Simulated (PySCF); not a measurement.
Species: C₂H₅BBrCl.
SMILES with atom numbers: `[CH3:1][CH2:2][B:3]([Cl:4])[Br:5]` (hydrogens: H6, H7, H8 on C1; H9, H10 on C2)

Computed by this run: PBE0-D3(BJ)/def2-SVP geometry optimisation, gas phase in PySCF; density fitting, grid level 1; the optimiser is geomeTRIC in internal coordinates, started from a GFN2-xTB structure with every atom displaced at random (about 0.01 Å).

Step 0: E = -85373.3335 eV
```
atom  x, y, z in Å  |  force x, y, z in eV/Å
C1     -1.2052    0.0402    0.3326    0.023   1.352  -0.487
C2      0.0683   -0.5427   -0.2123    0.285   0.481   1.103
B3      1.3221    0.4076   -0.2036   -0.091  -1.002  -0.207
Cl4     1.3167    2.0202    0.3867   -0.184   0.738   0.290
Br5     2.9795   -0.2702   -0.8585    0.291  -0.150  -0.162
H6     -1.1089    0.3780    1.3622    0.065   0.047   0.447
H7     -1.5022    0.9368   -0.2531    0.007  -0.227   0.182
H8     -2.0180   -0.6547    0.2731   -0.802  -0.706   0.017
H9     -0.1007   -0.8847   -1.2150    0.047  -0.416  -1.104
H10     0.2989   -1.4515    0.3668    0.360  -0.116  -0.080
```

**Question.** Estimate the geometry and energy of step 1. (The exact step hangs on the optimiser's Hessian estimate; all steps are aligned on step 0, rigid shifts and turns removed.)

**Answer.** E = -85373.4199 eV, largest force 0.445 eV/Å
```
atom  x, y, z in Å  |  force x, y, z in eV/Å
C1     -1.2264    0.0671    0.3298   -0.138  -0.136   0.064
C2      0.0699   -0.5284   -0.1963   -0.091  -0.171  -0.245
B3      1.3420    0.3715   -0.1988   -0.063   0.430   0.098
Cl4     1.3037    2.0308    0.4108    0.043  -0.335  -0.115
Br5     2.9964   -0.2931   -0.8898    0.041  -0.016   0.001
H6     -1.1277    0.3988    1.3741    0.012   0.002   0.005
H7     -1.5343    0.9419   -0.2579   -0.013   0.076  -0.041
H8     -2.0493   -0.6688    0.2882    0.111   0.102   0.012
H9     -0.0635   -0.8943   -1.2400    0.081   0.073   0.208
H10     0.3398   -1.4463    0.3590    0.017  -0.024   0.012
```

The energy changes by -0.0864 eV. The first-order estimate −F·Δx gives -0.2124 eV and the mean of the old and new forces, exact on a quadratic surface, -0.0883 eV. The step makes an angle of 51° with the force vector and moves no atom by more than 0.046 Å.

What follows is the cost of the whole optimisation. Hardware: one thread, Arm Neoverse V2 (aarch64), on a shared host. Cost: 23 s wall, 0.46 GiB resident at most.
